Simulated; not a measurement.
Reaction (cleavage of the Si–B bond): `FB([SiH3])[SeH]` + `OC1=CC1` → `[SiH3]OC1=CC1` + `FB[SeH]`

Isolated molecules relaxed with PBE0-D4/def2-TZVP; ΔE leaves out vibrations. CBS: MP2 limit from def2 TZ/QZ plus the TZ coupled-cluster correction, frozen cores. Functionals use def2-TZVPP. For Se outer-core shells are correlated without core-valence functions, which leaves a few kJ/mol of doubt a bond. Scalar relativity is left out up to krypton. Each species was taken in one conformer, which may not be the lowest.

CCSD(T)/CBS gives -101.7 kJ/mol.

**Question.** Another level gave -76.3 kJ/mol. Which?
A. PBE/def2-TZVPP
B. ωB97M-V/def2-TZVPP
C. SCS-MP2/def2-TZVPP
D. r2SCAN/def2-TZVPP

**Answer.** A. PBE -76.3, ωB97M-V -101.7, r2SCAN -93.7, SCS-MP2/def2-TZVPP -114.0 kJ/mol.

Largest T1 diagnostic among the species: 0.013.

From PBE to PBE0 (25 % exact exchange), in def2-TZVPP and without D4, ΔE moves by −8.6 kJ/mol. In def2-TZVPP, CCSD(T) changes the Hartree–Fock value by +22.5 kJ/mol (the triples alone add +3.1 kJ/mol) and MP2 changes it by +14.0 kJ/mol.

CCSD(T)/CBS has its own doubt, a few kJ/mol and more with outer-core shells, so smaller differences from it don't rank the levels.

Wall-clock times of runs on species here (5 to 11 atoms): PBE0-D4/def2-TZVPP single point (4 runs), 1.6 to 7 s each; CCSD(T)/def2-TZVPP single point (4 runs), 20 s to 2 min each. They ran on 2 to 4 threads of Arm Neoverse V1 or Arm Neoverse V2 (where recorded). Some hosts were shared, and the program was a development build.
